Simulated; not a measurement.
Species: neutral calcium. Configuration: [Ne] 3s2 3p5 4s2 5s1 (not the ground configuration).

All-electron calculation, scalar-relativistic Kohn-Sham, LDA (Slater exchange, VWN5 correlation), spin-unpolarised, spherical densities, point nucleus. Program: a radial shooting solver on a logarithmic mesh with Libxc functionals.

Energy parts (hartree):
total: -677.51379
kinetic: 681.71556
electron-nucleus: -1603.35152
Hartree: 277.96357
exchange-correlation: -33.84140

Orbitals (lengths in bohr, moments of r in powers of bohr):
orbital  occ.  eigenvalue (hartree)      <r>
1s          2             -145.2408  0.07702
2s          2             -15.67482   0.3653
2p          6             -12.79269   0.3280
3s          2              -2.11596    1.133
3p          5              -1.40710    1.224
4s          2              -0.28513    3.319
4p          0              -0.15618    4.111
5s          1              -0.05218    8.956
6s          0              -0.00437    19.57

The highest occupied level is 5s at -1.420 eV. The configuration is held as typed, so some empty levels lie below it. Summed over all electrons, <r^2> = 127.5 bohr^2, which gives a Langevin (diamagnetic) susceptibility term of -101 x 10^-6 cm^3/mol.

Run on one thread of a shared host, so times are rough (Arm Neoverse N1): 0.13 s of CPU time, 0.13 s wall, 14 iterations on 2728 mesh points.
